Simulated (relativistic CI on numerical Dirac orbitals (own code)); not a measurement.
Computed by Dirac-Coulomb-Breit CI, orbitals from a KLI potential per configuration, QED by a radiative potential, unscaled Slater integrals (own radial code, finite nucleus).

The strongest absorption lines from the ground level of an ion, among the configurations computed and to levels below about 41500 eV (vacuum wavelength in nm, gf): 0.03596 (0.21), 0.04462 (0.11), 0.04463 (0.13), 0.04512 (0.87), 0.04846 (0.11), 0.04866 (0.38), 0.15200 (0.35), 0.15206 (0.68).

Q: Which ion is it?
A. Cm XCII
B. Cn CVIII
C. Rf C
D. Ra LXXXIV

A: C. Rf C has 5 electrons and the ground level 2s²2p ²P°1/2; the strongest line goes to 2s²3d ²D3/2. The pattern of lines fixes the number of electrons, and along that sequence the line energies rise steadily with the charge (about as its square where n changes within one kind of shell, about linearly where n is kept but much faster in heavy ions where fine structure, which grows about as Z⁴, sets the gap, and irregularly where shells cross), which fixes Z. Configurations outside the model, such as inner-shell arrays, can give stronger lines. At this charge energies of transitions that change n are usually good to better than 1 %, and those within a shell (Δn = 0) to a few per cent.

LS names give the leading component of a level, which can be under half, so a name can repeat, a term be missing and a line seem to break the LS rules.

The run behind this took 0.82 s on one thread (processor not recorded).
